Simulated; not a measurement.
The same path of CH3AlF2 + H2 (9 atoms, charge 0, multiplicity 1) was run 3 times with different band settings. Lost on the way: Al1–C2, H5–H6. Made: Al1–H6, C2–H5.

All numbers below come from RKS PBE-D4/6-31G*.

Relaxed end points:

```xyz
9
Properties=species:S:1:pos:R:3
Al -0.417 0.152 -0.814
C 1.202 0.456 0.222
F -0.703 -1.275 -1.637
F -1.550 1.355 -1.049
H -1.549 -0.857 1.257
H -1.583 -1.396 0.729
H 1.007 1.133 1.071
H 1.988 0.922 -0.397
H 1.606 -0.491 0.617
```

```xyz
9
Properties=species:S:1:pos:R:3
Al -1.086 -0.348 -0.938
C 0.883 0.275 0.813
F -0.113 -1.363 -1.838
F -1.254 1.224 -1.475
H 0.330 -0.093 1.689
H -2.046 -0.927 0.176
H 1.865 0.662 1.128
H 0.343 1.119 0.343
H 1.078 -0.550 0.102
```

Common settings: movable images 9; spring 5.0 eV/Å²; start path through a guess of the saddle point; iteration limit 60; end points relaxed.

| run | climbing image | optimiser | force threshold |
| --- | --- | --- | --- |
| 1 | yes | quadratic models (default) | 0.05 eV/Å |
| 2 | yes | quadratic models (default) | 0.2 eV/Å |
| 3 | from the first iteration | fire | 0.05 eV/Å |

**Question.** What does each run give, and how far can it be trusted?

**Answer.** Run 1: converged after 15 iterations, highest image 1.398 eV above the first end. A vibrational analysis at the climbing image gives one clearly imaginary mode, 1352i cm⁻¹: a first-order saddle point.
Run 2: converged after 10 iterations, highest image 1.399 eV above the first end. The threshold of 0.2 eV/Å is loose, so the images may lie well off the minimum-energy path. Another band between the same ends (9 images) ends at a top of the same energy, where a vibrational analysis finds 1 clearly imaginary mode.
Run 3: converged after 59 iterations, highest image 1.399 eV above the first end. Neighbouring images differ by up to 1.3 eV, so the band resolves the path poorly. Another band between the same ends (9 images) ends at a top of the same energy, where a vibrational analysis finds 1 clearly imaginary mode.
The orbitals stay closed-shell, which can raise the energy where a bond breaks towards radicals; this wasn't checked here.

Wall times: PBE-D4/6-31G* relaxation (2 runs, 9 atoms), 22 to 24 s each; PBE-D4/6-31G* vibrational analysis, 27 s; PBE-D4/6-31G* path search (3 runs, 9 atoms), 74 s to 6.1 min each. They ran on 2 threads of Intel Xeon Platinum 8488C (Sapphire Rapids). Launch command: `dft run input.yaml --threads 2 --pin off --max-ram 3072MiB --backend cpu --events-out ev --progress --plain --runs-dir out`. This isn't a like-for-like benchmark. The hosts were shared, so the times are rough. The program was a development build.
